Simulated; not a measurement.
Compare A (`CCN1BC1`) with its isomer B (`CN1CBC1`).

Calculated with an electronic-structure code (gas phase, PBE0-D4/def2-TZVP geometries, no zero-point term in ΔE). CCSD(T)/CBS adds triple-zeta CCSD(T) − MP2 to the extrapolated MP2 energy (def2 sets, frozen cores). DFT in def2-TZVPP. B3LYP here is the variant with VWN-RPA as its local correlation; programs differ in this. Each species was taken in one conformer, which may not be the lowest.

Which is lower in electronic energy at CCSD(T)/CBS, and by how much? (Estimate.)

The calculation gave: A, by 22.3 kcal/mol.

Give E(B) − E(A) in kcal/mol with B2PLYP, ωB97M-V, B3LYP, PBE-D4, PBE0-D4, CCSD(T)/def2-TZVPP, B3LYP-D4. (An estimate is asked.)

Computed: B2PLYP 23.5, ωB97M-V 21.8, B3LYP 23.9, PBE-D4 22.8, PBE0-D4 21.9, CCSD(T)/def2-TZVPP 22.1, B3LYP-D4 23.1. None reverses the order clearly.

Largest T1 diagnostic: 0.012.

In def2-TZVPP, CCSD(T) changes the Hartree–Fock value by +1.5 kcal/mol (the triples alone add +0.4 kcal/mol) and MP2 changes it by +2.8 kcal/mol. From PBE to PBE0 (25 % exact exchange), in def2-TZVPP and without D4, E(B) − E(A) moves by −1.0 kcal/mol.

Wall-clock times of runs on species here (13 atoms): PBE0-D4/def2-TZVPP single point (2 runs), 2.1 to 2.8 s each; PBE0-D4/def2-TZVP vibrational analysis, 2.7 min. They ran on 4 threads of Arm Neoverse V2 (where recorded). Some hosts were shared with other jobs. The program was a development build.
